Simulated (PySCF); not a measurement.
CaCl2, charge +1, doublet, geometry from GFN2-xTB (such geometries of metal compounds can be far from the true shape) (a state made from the parent by changing its charge; the spin is typed, not shown lowest).

PySCF was given this input:
```python
from pyscf import gto, scf, dft, solvent

mol = gto.M(
    atom='''
Ca    0.721741   -0.855019    0.543995
Cl    0.570222    0.732064   -1.279703
Cl   -1.419329    0.273841    0.639709
''',
    basis='def2-svp',
    charge=1,
    spin=1,
    verbose=4,
)

mf = dft.UKS(mol)
mf.xc = 'pbe'
mf = mf.PCM()
mf.with_solvent.method = 'IEF-PCM'
mf.with_solvent.eps = 1.8819
mf.with_solvent.vdw_scale = 1.4
mf.kernel()
mf.analyze()
```

Give the <S^2> at the level PySCF with PBE/def2-SVP, IEF-PCM(n-hexane).

0.752

Predict the total energy from PBE/def2-SVP, IEF-PCM(n-hexane).

-1596.884834 Ha

What is the computed HOMO energy (PBE/def2-SVP, IEF-PCM(n-hexane))?

-10.49 eV

What is the computed nuclear repulsion energy (PBE/def2-SVP, IEF-PCM(n-hexane))?

203.1270 Eh

Give the number of basis functions at the level PBE/def2-SVP, IEF-PCM(n-hexane).

60

These values belong to the state on which the SCF converged, which isn't shown to be the lowest.

Roughly what does it cost on one core?

roughly 11 core-seconds.
